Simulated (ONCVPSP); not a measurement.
Logarithmic derivatives: polonium, ONCV

- Element: Po
- Generator: ONCVPSP 4.0.1
- Type: optimised norm-conserving Vanderbilt (ONCV)
- Functional: Wu-Cohen
- Relativity: scalar-relativistic
- Frozen core: [Xe] 4f14
- Valence charge: 16
- Reference configuration: 5d10 6s2 6p4
- Partial waves: 6s: rc 1.90 bohr, ncon 4, nbas 7, qcut 2.8 1/bohr, 2 projectors, debl 0.8 Ha; 6p: rc 2.35 bohr, ncon 4, nbas 8, qcut 3.6 1/bohr, 2 projectors, debl 2.6 Ha; 5d: rc 1.60 bohr, ncon 4, nbas 9, qcut 8.3 1/bohr, 2 projectors, debl 2.1 Ha
- Local potential: polynomial inside 1.45 bohr (lpopt 5, dvloc0 3 Ha)
- Core correction: polynomial model core, fcfact 0.3

The phase is arctan(r·R′/R) of the radial function R(r), unwrapped; energies in Ha, scanned from -3 to 5 Ha. A pole is an energy at which the radial function vanishes at the test radius. The pseudo phase is shifted by a multiple of π to meet the all-electron one at the reference energy, and phase errors are pseudo minus all-electron; the curves can meet again beyond the range given. Levels narrower than the energy grid can be missing from the lists of poles.

Q: For each channel, where are the poles, and over which energies does the pseudopotential scatter like the atom?

A:

```
channel  radius (bohr)  reference energy (Ha)  poles, all-electron  poles, pseudo  unbroken range about the reference energy with phases within 0.05 rad  phase error 1 Ha above the reference energy (rad)
      s           1.93                  -0.62                 1.59           1.59                                                              below 4.1                                             +0.000
      p           2.39                  -0.21                 1.18     1.18, 3.28                                                              below 3.0                                             -0.001
      d           1.62                  -1.22                -0.35          -0.35                                                        the whole range                                             -0.000
```

Note: no bound ghost flagged; GHOST(+) flagged for s at 1.45 eV, p at 89.4 eV.

Phases in the p channel:

```
E (Ha)  all-electron  pseudo
 -2.98         1.340   1.335
 -2.76         1.325   1.321
 -2.54         1.307   1.304
 -2.32         1.286   1.283
 -2.10         1.260   1.257
 -1.88         1.227   1.224
 -1.66         1.183   1.179
 -1.44         1.121   1.118
 -1.22         1.028   1.025
 -1.00         0.876   0.872
 -0.78         0.597   0.594
 -0.56         0.076   0.074
 -0.34        -0.572  -0.572
 -0.12        -0.994  -0.994
  0.10        -1.217  -1.217
  0.32        -1.345  -1.346
  0.54        -1.429  -1.429
  0.76        -1.488  -1.489
  0.98        -1.535  -1.536
  1.20        -1.574  -1.575
  1.42        -1.609  -1.610
  1.64        -1.643  -1.644
  1.86        -1.679  -1.679
  2.08        -1.718  -1.718
  2.30        -1.766  -1.766
  2.52        -1.829  -1.829
  2.74        -1.921  -1.926
  2.96        -2.076  -2.121
  3.18        -2.384  -3.320
  3.40        -3.032  -5.282
  3.62        -3.768  -6.197
  3.84        -4.149  -6.989
  4.06        -4.330  -7.331
  4.28        -4.431  -7.491
  4.50        -4.496  -7.583
  4.72        -4.541  -7.642
  4.94        -4.575  -7.685
```

The phases are scanned on a grid, which can step over a narrow ghost, so a range of agreement may be shorter than given.

Timing: the ONCVPSP run behind this took 5.1 s (wall time) on one thread (processor not recorded).
